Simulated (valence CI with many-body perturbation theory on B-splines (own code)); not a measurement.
The numbers below are computed, except where a source is named.
**Mt XLVII: magnetic and hyperfine properties of the levels**

Level of theory: valence CI with perturbative core correlation (CI+MBPT): three valence electrons over a frozen Dirac-Fock core [Kr] 4d10 4f14, radial functions for each j: 11 s, 11 p, 10 d, 8 f, 5 g, 2 h, with the one-electron correlation potential Σ1 (screened to all orders), the two-electron term Σ2, the three-electron term Σ3, Breit, model QED; selected single and double excitations, second order for the rest, scaled by the run's own slope (own B-spline code, finite nucleus).

The last digits are not significant, and no measured levels were compared; by estimate large intervals hold to a few tenths of a per cent, small ones and those within an open d or f shell to about a per cent. The list stops below the first excitations out of the core. The start configuration was taken from a lighter ion of the sequence.

A/g_I is the dipole constant over the nuclear g factor μ/I (μ in nuclear magnetons, uniformly magnetised nucleus), B/Q the quadrupole constant per barn. Both hold the static response of the core; the bare values leave it out. Large factors of s and p1/2 electrons are usually good to 5 to 10 %; those of open d and f shells near neutrality can be off by tens of per cent, and small factors of p3/2, d and f electrons come from cancelling terms and can be off by a factor of two or in sign, in half-filled shells by more. B is blank for J = 1/2, where it vanishes, and for nearly pure S terms. Energies count from the lowest level.

Levels are named by their leading jj configuration (3d3/2^4 stands for four electrons in 3d with j = 3/2), which in mixed levels can hold well under half, so a name can repeat and another be missing. Letters in brackets count levels of one name in rising energy.

| Level | E (eV) | g | A/g_I (MHz) | A/g_I bare | B/Q (MHz/b) | B/Q bare |
| --- | --- | --- | --- | --- | --- | --- |
| (5s^2 5p1/2) J=1/2 | 0.00 | 0.659 | 2030000 | 1960000 |  |  |
| (5s 5p1/2^2) J=1/2 | 106.09 | 2.065 | 4990000 | 4820000 |  |  |
| (5s^2 5p3/2) J=3/2 | 227.80 | 1.329 | 71800 | 66600 | 182000 | 174000 |
| (5s 5p1/2 5p3/2) J=3/2 [a] | 321.98 | 1.628 | 933000 | 896000 | 150000 | 144000 |
| (5s 5p1/2 5p3/2) J=5/2 | 329.45 | 1.338 | 1450000 | 1390000 | 152000 | 145000 |
| (5s 5p1/2 5p3/2) J=3/2 [b] | 338.39 | 1.022 | 142000 | 135000 | 94400 | 90500 |
| (5s 5p1/2 5p3/2) J=1/2 | 339.03 | 1.296 | -2190000 | -2120000 |  |  |

Run time: the run behind this needed 2.4 min on one thread of Arm Neoverse N1. The host was shared with other jobs.
